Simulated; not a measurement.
Trend from V to Db: ionisation energy by Delta-SCF between NIST ground configurations, and size. Method: scalar-relativistic Kohn-Sham, r2SCAN, spin-polarised, spherical densities, finite nucleus; open shells are filled with parallel spins first (spin-orbit coupling, left out, can overturn this in heavy ions); meta-GGA in the generalised Kohn-Sham scheme; Fermi nuclear charge, rms radius of each element as measured or else 0.836 A^(1/3) + 0.57 fm; computed with a radial shooting solver on a logarithmic mesh with Libxc functionals.

species      configuration  IE (eV)  NIST (eV)    kind  -e(HOMO) (eV)  outermost  <r> outermost (bohr)
V             [Ar] 3d3 4s2    5.553      6.746    exp.     4.362 (4s)         4s                  3.59
Nb            [Kr] 4d4 5s1    7.181      6.759    exp.     3.851 (4d)         5s                  3.56
Ta       [Xe] 4f14 5d3 6s2    7.020      7.550    exp.     4.432 (5d)         6s                  3.53
Db       [Rn] 5f14 6d3 7s2    7.342        6.8  theory     3.619 (6d)         7s                  3.29

Reference values: NIST Atomic Spectra Database (exp. = measured, semi-emp. = semi-empirical, theory = theoretical value adopted there). Open shells are spherical and high-spin; term and fine-structure splittings are not resolved. Spin-orbit splitting is averaged out at the scalar-relativistic level.

Timing: 8 timed runs behind this took 0.1 to 0.32 s of wall time each (median 0.17 s), on one thread (processor not recorded).
